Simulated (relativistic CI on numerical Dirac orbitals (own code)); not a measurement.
## Forbidden lines of Ds60+

Computed by Dirac-Coulomb-Breit CI, separate exchange-only KLI orbitals for each configuration, QED by a radiative potential, unscaled Slater integrals (own radial code, finite nucleus).

Configurations in the expansion (outside the closed core [Ar] 3d10): 4s²4p⁶4d¹⁰4f⁴, 4s²4p⁶4d⁹4f⁵, 4s²4p⁶4d¹⁰4f³5s, 4s²4p⁵4d¹⁰4f⁵, 4s²4p⁶4d¹⁰4f³5p, 4s²4p⁶4d¹⁰4f²5s², 4s4p⁶4d¹⁰4f⁵, 4s²4p⁶4d⁹4f⁴5s, 4s²4p⁶4d¹⁰4f²5s5p, 4s²4p⁶4d¹⁰4f³5d, 4s²4p⁶4d⁹4f³5s², 4s²4p⁶4d¹⁰4f²5s5d, 4s²4p⁶4d¹⁰4f²5p², 4s²4p⁶4d¹⁰4f³5f, 4s²4p⁶4d¹⁰4f³5g, 4s²4p⁶4d¹⁰4f²5p5d, 4p⁶4d¹⁰4f⁶, 4s²4p⁶4d¹⁰4f³6s, 4s²4p⁵4d¹⁰4f³5s², 4s²4p⁶4d¹⁰4f³6d. Levels of other configurations are missing.

```csv
λ vac (Å),Lower,Upper,Type,A (s⁻¹),E lower (eV),E upper (eV)
189.06,4s²4p⁶4d¹⁰4f⁴ ³H4 [1],4s²4p⁶4d¹⁰4f⁴ ³H5 [19],M1,2.65e+04,0.0000,65.5777
212.32,4s²4p⁶4d¹⁰4f⁴ ³F2 [2],4s²4p⁶4d¹⁰4f⁴ ⁵D2 [21],M1,4.56e+04,7.5562,65.9525
230.43,4s²4p⁶4d¹⁰4f⁴ ³H4 [1],4s²4p⁶4d¹⁰4f⁴ ³F4 [15],M1,3.01e+04,0.0000,53.8062
240.46,4s²4p⁶4d¹⁰4f⁴ ⁵I5 [4],4s²4p⁶4d¹⁰4f⁴ ³I6 [35],M1,2.54e+04,34.6535,86.2147
252.27,4s²4p⁶4d¹⁰4f⁴ ³H4 [1],4s²4p⁶4d¹⁰4f⁴ ³I5 [14],M1,4.59e+04,0.0000,49.1471
268.58,4s²4p⁶4d¹⁰4f⁴ ⁵I4 [5],4s²4p⁶4d¹⁰4f⁴ ³F4 [33],M1,1.17e+05,38.8294,84.9930
273.20,4s²4p⁶4d¹⁰4f⁴ ⁵I5 [4],4s²4p⁶4d¹⁰4f⁴ ⁵I5 [26],M1,2.16e+05,34.6535,80.0353
274.13,4s²4p⁶4d¹⁰4f⁴ ⁵I5 [4],4s²4p⁶4d¹⁰4f⁴ ³H4 [25],M1,2.22e+05,34.6535,79.8822
276.97,4s²4p⁶4d¹⁰4f⁴ ³K6 [7],4s²4p⁶4d¹⁰4f⁴ ³I6 [35],M1,1.80e+05,41.4502,86.2147
278.23,4s²4p⁶4d¹⁰4f⁴ ³H4 [1],4s²4p⁶4d¹⁰4f⁴ ⁵G3 [12],M1,3.27e+04,0.0000,44.5622
289.24,4s²4p⁶4d¹⁰4f⁴ ⁵I4 [5],4s²4p⁶4d¹⁰4f⁴ ³G3 [28],M1,4.21e+04,38.8294,81.6946
289.26,4s²4p⁶4d¹⁰4f⁴ ³H4 [1],4s²4p⁶4d¹⁰4f⁴ ³G3 [10],M1,2.13e+05,0.0000,42.8632
293.31,4s²4p⁶4d¹⁰4f⁴ ⁵F1 [6],4s²4p⁶4d¹⁰4f⁴ ³P1 [29],M1,3.55e+05,40.8704,83.1405
294.29,4s²4p⁶4d¹⁰4f⁴ ³G3 [10],4s²4p⁶4d¹⁰4f⁴ ³F4 [33],M1,1.58e+05,42.8632,84.9930
296.22,4s²4p⁶4d¹⁰4f⁴ ³L7 [8],4s²4p⁶4d¹⁰4f⁴ ³L8 [32],M1,2.12e+05,42.2571,84.1124
300.89,4s²4p⁶4d¹⁰4f⁴ ⁵I4 [5],4s²4p⁶4d¹⁰4f⁴ ⁵I5 [26],M1,6.24e+05,38.8294,80.0353
302.01,4s²4p⁶4d¹⁰4f⁴ ⁵I4 [5],4s²4p⁶4d¹⁰4f⁴ ³H4 [25],M1,7.69e+05,38.8294,79.8822
306.15,4s²4p⁶4d¹⁰4f⁴ ³M8 [9],4s²4p⁶4d¹⁰4f⁴ ³M9 [30],M1,4.49e+05,42.8080,83.3056
306.66,4s²4p⁶4d¹⁰4f⁴ ⁵G3 [12],4s²4p⁶4d¹⁰4f⁴ ³F4 [33],M1,2.57e+05,44.5622,84.9930
307.89,4s²4p⁶4d¹⁰4f⁴ ⁵F1 [6],4s²4p⁶4d¹⁰4f⁴ ⁵F2 [27],M1,6.28e+05,40.8704,81.1388
309.57,4s²4p⁶4d¹⁰4f⁴ ⁵G2 [11],4s²4p⁶4d¹⁰4f⁴ ⁵S2 [31],M1,2.48e+05,43.4543,83.5052
319.22,4s²4p⁶4d¹⁰4f⁴ ³F2 [2],4s²4p⁶4d¹⁰4f⁴ ³P2 [13],M1,1.15e+05,7.5562,46.3963
319.29,4s²4p⁶4d¹⁰4f⁴ ³G3 [10],4s²4p⁶4d¹⁰4f⁴ ³G3 [28],M1,2.91e+05,42.8632,81.6946
319.30,4s²4p⁶4d¹⁰4f⁴ ³H4 [1],4s²4p⁶4d¹⁰4f⁴ ⁵I4 [5],M1,5.64e+05,0.0000,38.8294
321.18,4s²4p⁶4d¹⁰4f⁴ ⁵I5 [4],4s²4p⁶4d¹⁰4f⁴ ⁵I6 [22],M1,1.20e+06,34.6535,73.2562
321.33,4s²4p⁶4d¹⁰4f⁴ ³K6 [7],4s²4p⁶4d¹⁰4f⁴ ⁵I5 [26],M1,3.57e+04,41.4502,80.0353
323.93,4s²4p⁶4d¹⁰4f⁴ ³G3 [10],4s²4p⁶4d¹⁰4f⁴ ⁵F2 [27],M1,1.96e+05,42.8632,81.1388
324.22,4s²4p⁶4d¹⁰4f⁴ ⁵G2 [11],4s²4p⁶4d¹⁰4f⁴ ³G3 [28],M1,5.61e+05,43.4543,81.6946
333.26,4s²4p⁶4d¹⁰4f⁴ ³I5 [14],4s²4p⁶4d¹⁰4f⁴ ³H5 [36],M1,2.69e+05,49.1471,86.3510
334.11,4s²4p⁶4d¹⁰4f⁴ ³P2 [13],4s²4p⁶4d¹⁰4f⁴ ⁵S2 [31],M1,5.50e+05,46.3963,83.5052
334.48,4s²4p⁶4d¹⁰4f⁴ ³I5 [14],4s²4p⁶4d¹⁰4f⁴ ³I6 [35],M1,1.70e+05,49.1471,86.2147
334.92,4s²4p⁶4d¹⁰4f⁴ ³G3 [10],4s²4p⁶4d¹⁰4f⁴ ³H4 [25],M1,2.95e+05,42.8632,79.8822
335.04,4s²4p⁶4d¹⁰4f⁴ ³F2 [2],4s²4p⁶4d¹⁰4f⁴ ⁵G3 [12],M1,7.07e+05,7.5562,44.5622
337.42,4s²4p⁶4d¹⁰4f⁴ ³P2 [13],4s²4p⁶4d¹⁰4f⁴ ³P1 [29],M1,3.49e+05,46.3963,83.1405
338.97,4s²4p⁶4d¹⁰4f⁴ ⁵G3 [12],4s²4p⁶4d¹⁰4f⁴ ⁵F2 [27],M1,2.24e+05,44.5622,81.1388
340.44,4s²4p⁶4d¹⁰4f⁴ ³L7 [8],4s²4p⁶4d¹⁰4f⁴ ³M8 [24],M1,2.01e+05,42.2571,78.6762
345.38,4s²4p⁶4d¹⁰4f⁴ ³F2 [2],4s²4p⁶4d¹⁰4f⁴ ⁵G2 [11],M1,3.16e+05,7.5562,43.4543
345.67,4s²4p⁶4d¹⁰4f⁴ ³M8 [9],4s²4p⁶4d¹⁰4f⁴ ³M8 [24],M1,4.31e+05,42.8080,78.6762
347.34,4s²4p⁶4d¹⁰4f⁴ ³K6 [7],4s²4p⁶4d¹⁰4f⁴ ⁵I7 [23],M1,4.19e+05,41.4502,77.1451
355.38,4s²4p⁶4d¹⁰4f⁴ ³L7 [8],4s²4p⁶4d¹⁰4f⁴ ⁵I7 [23],M1,2.73e+05,42.2571,77.1451
357.78,4s²4p⁶4d¹⁰4f⁴ ³H4 [1],4s²4p⁶4d¹⁰4f⁴ ⁵I5 [4],M1,7.31e+05,0.0000,34.6535
372.17,4s²4p⁶4d¹⁰4f⁴ ³F2 [2],4s²4p⁶4d¹⁰4f⁴ ⁵F1 [6],M1,3.56e+05,7.5562,40.8704
373.21,4s²4p⁶4d¹⁰4f⁴ ³P0 [3],4s²4p⁶4d¹⁰4f⁴ ⁵D1 [16],M1,4.66e+05,24.3567,57.5777
389.81,4s²4p⁶4d¹⁰4f⁴ ³K6 [7],4s²4p⁶4d¹⁰4f⁴ ⁵I6 [22],M1,1.13e+05,41.4502,73.2562
401.40,4s²4p⁶4d¹⁰4f⁴ ³I5 [14],4s²4p⁶4d¹⁰4f⁴ ⁵I5 [26],M1,1.19e+05,49.1471,80.0353
```

Terms are leading LS components. Brackets give the number of a level in order of energy, since labels repeat. The list gives strong lines, with weight on those to low levels, among the lowest 400 of 9864 levels, so that lines to higher ones, which can be the strongest, are missing. Levels whose partners in the same complex of configurations lie outside the list can be far off, and so can their lines. Rates are taken at the computed energies, electric ones in the length gauge.

At this charge energies of transitions that change n are usually good to better than 1 %, and those within a shell (Δn = 0) to a few per cent.

LS names give the leading component of a level, which can be under half, so a name can repeat, a term be missing and a line seem to break the LS rules.

The calculation behind this took 14 s of wall time on one thread (processor not recorded).
